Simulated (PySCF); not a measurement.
Species: C6H7P.
Structure used (GFN2-xTB, normal-mode sample at 600 K), in Å, numbered top down from 1:
```
atom  x, y, z in Å
C1    -1.954   -0.065   -0.104
C2    -0.463   -0.079   -0.072
C3     0.273   -1.192    0.072
C4     1.699   -1.193    0.121
P5     2.681    0.185    0.219
C6     1.486    1.427   -0.079
C7     0.108    1.165   -0.047
H8    -2.293   -1.067    0.347
H9    -2.513   -0.117   -1.025
H10   -2.312    0.677    0.621
H11   -0.296   -2.077    0.159
H12    2.142   -2.202    0.466
H13    1.862    2.392   -0.171
H14   -0.547    2.071    0.035
```

Theory: TDDFT PBE0/def2-SVPD, vertical, gas phase, core orbitals frozen in the response in PySCF 2.14.0, density-fitted response routines. The geometry is no minimum: it is one classical normal-mode sample at 600 K about the GFN2-xTB minimum, 0.76 eV above it at that level.

Transition dipole moments from the ground state, in atomic units and in the frame of the coordinates above (overall signs are arbitrary), for the states with f of 0.002 or more among the lowest 5:

```csv
state,E (eV),μx,μy,μz
S1,4.610,-0.012,0.229,-0.010
S2,4.930,-0.667,-0.068,0.224
S3,5.127,0.140,-0.108,0.059
S4,5.385,0.580,0.040,0.302
S5,5.939,-0.017,-1.100,0.030
```

(1) What oscillator strength does each state have?

(2) Which bond between heavy atoms lies closest to the direction of the S5 transition dipole?

(3) What angle do the transition dipoles of S2 and S4 make?

(4) What peak molar absorption coefficient would the strongest computed level give as a lone Gaussian band 0.4 eV wide at half height?

## Answers

(1) f = (2/3) ΔE |μ|² with ΔE in hartree (27.2114 eV).

| state | \|μ\|² (au) | \|μ\| (D) | f |
| --- | --- | --- | --- |
| S1 | 0.053 | 0.58 | 0.006 |
| S2 | 0.499 | 1.80 | 0.060 |
| S3 | 0.035 | 0.47 | 0.004 |
| S4 | 0.430 | 1.67 | 0.057 |
| S5 | 1.211 | 2.80 | 0.176 |

(2) C2–C7, at 24° from it; next C2–C3 and C4–P5 at 35°.

(3) |cos θ| = |μa·μb| / (|μa| |μb|) = 0.70, so θ ≈ 46° (taken between 0 and 90°, since the signs are arbitrary).

(4) ε(max) = 2.175×10⁸ f / FWHM, with the width in cm⁻¹. S5: 2.175×10⁸ × 0.1762 / 3226 ≈ 12000 L mol⁻¹ cm⁻¹.

The TDDFT PBE0/def2-SVPD run behind this (14 atoms in its input) needed 30 s of wall time on one thread of Intel Xeon Platinum 8259CL, with a peak memory of 0.84 GiB. The host was shared, so the time is rough.
